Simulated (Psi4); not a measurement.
Input for Psi4:
```
memory 2 GB

molecule mol {
0 2
  O    -0.048885   -0.672232    0.068074
  C    -0.055710    0.727547   -0.056593
  C     1.225528   -1.236196   -0.081697
  C    -1.414542    1.255894    0.109654
  H     0.633942    1.176472    0.692191
  H     0.360581    1.020338   -1.045939
  H     1.106293   -2.311427    0.033642
  H     1.645512   -1.020470   -1.073121
  H     1.921438   -0.862872    0.681314
  H    -2.222885    0.581822    0.297336
  H    -1.585465    2.310522    0.041800
}

set basis 6-31g*
set reference uks

energy('b97m-v')
print_variables()
```

### Question
Give the nuclear repulsion energy at the level B97M-V/6-31G* (Psi4).

### Answer
126.3940 Eh

### Question
Estimate the dipole moment that B97M-V/6-31G* returns for this input.

### Answer
1.14 D

### Question
Give the number of basis functions at the level B97M-V/6-31G*.

### Answer
74

### Question
Predict the <S^2> from B97M-V/6-31G*.

### Answer
0.755

### Question
Give the total energy at the level B97M-V/6-31G*.

### Answer
-193.6360 Eh

These values belong to the state on which the SCF converged, which isn't shown to be the lowest.
